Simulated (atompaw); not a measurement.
Pseudopotential generation for Ti (Z = 22): PAW (atompaw), PBE, scalar-relativistic.

* Element: Ti (Z = 22)
* Generator: atompaw 4.2.0.5
* Type: PAW
* Functional: PBE
* Relativity: scalar-relativistic
* Frozen core: [Ar]
* Valence charge: 4
* Reference configuration: 3d2 4s2 4p0
* Partial waves: 4s (bound): rc 3.00 bohr; 4s channel at 0.25 Ry: rc 3.00 bohr; 4p (bound, empty): rc 2.90 bohr; 4p channel at 0.4 Ry: rc 2.90 bohr; 3d (bound): rc 3.00 bohr; 3d channel at 0.05 Ry: rc 3.00 bohr
* Local potential: vpsmatchnc scheme with l = 3 at 1 Ry, radius 2.70 bohr
* Core correction: smooth core density matched at 2.45 bohr
* Augmentation charge: besselshape compensation charge, radius 2.45 bohr; PAW radius 3.00 bohr; waves and projectors: custom polynom2 7 10 vanderbiltortho

All-electron outer shells of the reference configuration (PBE, scalar-relativistic, ld1.x):

```tsv
shell	level (eV)	outermost node (bohr)	outermost maximum (bohr)
3s	-62.63	0.40	0.87
3p	-38.86	0.37	0.90
4s	-4.47	1.24	2.92
3d	-4.26	–	0.98
4p	-1.47	1.39	3.80
```

Task: Estimate the cutoffs (Ry, on a coarse ladder) from which the occupation-weighted sum of valence levels, in a spherical-Bessel basis at the reference potential, stays within 10 and 1 mRy of its value at 400 Ry.

Result: 10 Ry and 25 Ry.

Task: What does a ghost test show?

Result: Ghost state, extra bound levels that the all-electron valence spectrum of the same l lacks: s at -10.5 eV. A true bound ghost makes a file unfit for plane-wave use.

Task: Is the overlap operator S = 1 + Σ q|β⟩⟨β| positive definite (Bessel basis up to 400 Ry)?

Result: Yes: its lowest eigenvalue is 0.79 (s channel).

Task: Which valence shell sets the plane-wave cutoff?

Result: 3d: its level needs 21 Ry to come within 1 mRy, against 6 Ry for 4s.

Cost: the atompaw run behind this took 3.6 s of wall time on one thread (processor not recorded).
